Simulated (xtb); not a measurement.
HBe, charge +1, singlet, from a rough starting geometry (GFN-xTB shapes and energies of metal compounds can be far from the true ones) (a state made from the parent by changing its charge).

Input for xtb:
```
$ xtb mol.xyz --gfn 2 --chrg 1 --opt vtight --json

# file mol.xyz
2

Be     0.00244138    -0.05884567     0.64943889
H     -0.02030354     0.01238133    -0.68033802
```

**Question.** Predict the total energy at the end of the optimisation from GFN2-xTB run with xtb.

**Answer.** -0.6321 Eh

**Question.** Predict the HOMO-LUMO gap from GFN2-xTB.

**Answer.** 3.87 eV
